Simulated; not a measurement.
Values are calculated unless marked as measured or tabulated.
All-electron atom: Tl3+ in [Kr] 4d10 4f14 5s2 5p5.5 5d10 6d0.5 (fractional occupations, a model configuration).

Code: a radial shooting solver on a logarithmic mesh with Libxc functionals. Model: Dirac Kohn-Sham, exchange-only LDA, spin-unpolarised, spherical densities, finite nucleus; open shells fill j = l - 1/2 first; Fermi nuclear charge, rms radius 5.4759 fm.

Energy parts (hartree):
part                   energy
total             -20260.4626
kinetic            23456.7121
electron-nucleus  -51102.1415
Hartree             7746.1217
exchange            -361.1550

Orbitals (lengths in bohr, moments of r in powers of bohr; <r^-3> diverges for s and p1/2):
orbital,occ.,eigenvalue (hartree),<1/r>,<r^-3>,<r>,small-component weight
1s1/2,2,-3138.326,99.28,-,0.01633,9.50e-02
2s1/2,2,-559.3986,24.50,-,0.06812,2.19e-02
2p1/2,2,-537.4006,24.48,-,0.05591,2.20e-02
2p3/2,4,-461.5788,19.68,22380,0.06470,1.94e-02
3s1/2,2,-134.4251,8.989,-,0.1772,7.34e-03
3p1/2,2,-124.4289,8.908,-,0.1675,7.29e-03
3p3/2,4,-107.5776,7.654,5255,0.1836,6.54e-03
3d3/2,4,-90.93646,7.556,921.5,0.1596,6.44e-03
3d5/2,6,-87.33433,7.274,756.3,0.1644,6.23e-03
4s1/2,2,-30.92054,3.816,-,0.3918,2.52e-03
4p1/2,2,-26.60580,3.710,-,0.3932,2.43e-03
4p3/2,4,-22.49948,3.272,1284,0.4278,2.13e-03
4d3/2,4,-15.42145,3.075,203.6,0.4336,1.93e-03
4d5/2,6,-14.65511,2.975,163.2,0.4447,1.86e-03
5s1/2,2,-6.01529,1.579,-,0.8752,6.70e-04
4f5/2,6,-5.50681,2.626,35.27,0.4643,1.49e-03
4f7/2,8,-5.33757,2.587,33.44,0.4708,1.46e-03
5p1/2,2,-4.55472,1.456,-,0.9368,5.85e-04
5p3/2,3.5,-3.79586,1.296,233.7,1.029,4.93e-04
5d3/2,4,-1.78156,1.011,24.16,1.298,3.11e-04
5d5/2,6,-1.69303,0.9743,18.86,1.341,2.92e-04
6s1/2,0,-1.34576,0.6005,-,2.143,1.22e-04
6p1/2,0,-1.01576,0.5147,-,2.477,9.12e-05
6p3/2,0,-0.91957,0.4682,30.08,2.702,7.84e-05
6d3/2,0.5,-0.54371,0.3301,2.623,3.827,4.30e-05
6d5/2,0,-0.53390,0.3241,2.148,3.903,4.21e-05

The highest occupied level is 6d3/2 at -14.795 eV. The configuration is held as typed, so some empty levels lie below it. The electron density at the nucleus is 2.512e+06 e/bohr^3.

Run time: the calculation behind this took 0.13 s (wall time) on one thread (processor not recorded).
